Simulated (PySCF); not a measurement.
A PySCF script (with the pyscf-properties extension) for the NMR shieldings of SMILES C[Si@@](F)([SiH3])[GeH2][GeH3], CH₁₁FGe₂Si₂, on a GFN2-xTB geometry:

```python
import basis_set_exchange as bse
import numpy as np
from pyscf import gto, dft
from pyscf.prop import nmr

atoms = """
C    -1.508135    1.900680   -0.744174
Si   -1.020950    0.524503    0.475981
F    -1.731171    0.965273    1.876711
Si   -1.778055   -1.608737   -0.057417
Ge    1.292431    0.715593    0.946292
Ge    2.698320   -1.059207    0.209400
H    -0.968777    1.797283   -1.681947
H    -2.571516    1.883215   -0.967251
H    -1.272487    2.880082   -0.333655
H    -2.812170   -2.100411    0.854336
H    -2.335732   -1.651300   -1.412807
H    -0.654814   -2.554718   -0.011039
H     1.894982    1.978631    0.359952
H     1.589351    0.923269    2.415722
H     2.445163   -1.471406   -1.214868
H     2.555136   -2.340528    0.979579
H     4.171426   -0.770193    0.243662
"""
names = dict.fromkeys(["C", "Si", "F", "Ge", "H"], "pcSseg-1")
basis = {el: gto.basis.parse(bse.get_basis(n, elements=[el], fmt="nwchem")) for el, n in names.items()}
mol = gto.M(atom=atoms, basis=basis, charge=0, verbose=0)
mf = dft.RKS(mol, xc="PBE0")
mf.grids.level = 2
mf.grids.alignment = dft.numint.BLKSIZE   # the property module wants whole blocks of grid points
mf.conv_tol = 1e-9
mf.kernel()

calc = nmr.RKS(mf)   # GIAO
C = mf.mo_coeff
Co = C[:, mf.mo_occ > 0]
resp = mf.gen_response(singlet=True, hermi=2)
def vind(x):   # induced exchange potential for any number of trial vectors
    d = np.einsum("pi,xij,qj->xpq", C, 2 * x.reshape(-1, C.shape[1], Co.shape[1]), Co, optimize=True)
    return np.einsum("xpq,pi,qj->xij", resp(d - d.transpose(0, 2, 1)), C, Co, optimize=True).ravel()
mo1, _ = nmr.rhf.solve_mo1(calc, with_cphf=vind)
sigma = calc.kernel(mo1)
for i, s in enumerate(sigma):   # ppm
    print("%2d %-2s %9.2f" % (i, mol.atom_pure_symbol(i), np.trace(s) / 3))
```

Task: Give the expected output.

Result: 
```
 0 C     178.55
 1 Si    293.73
 2 F     386.53
 3 Si    463.57
 4 Ge   1703.91
 5 Ge   1687.49
 6 H      31.61
 7 H      30.63
 8 H      30.60
 9 H      27.92
10 H      28.32
11 H      28.20
12 H      28.29
13 H      28.14
14 H      28.67
15 H      28.46
16 H      28.43
```

These numbers come from an equivalent density-fitted implementation of the same equations, which agrees with the script to about 0.01 ppm for H and up to a few tenths of a ppm for heavy atoms, so last digits may differ.

Relativistic effects, spin–orbit coupling among them, are left out; they matter for Ge and for the light atoms bonded to it.

Size and cost of the density-fitted run: 219 basis functions, 110 s wall time on 1 thread of an Arm Neoverse N1, shared host; peak memory 1.1 GiB.
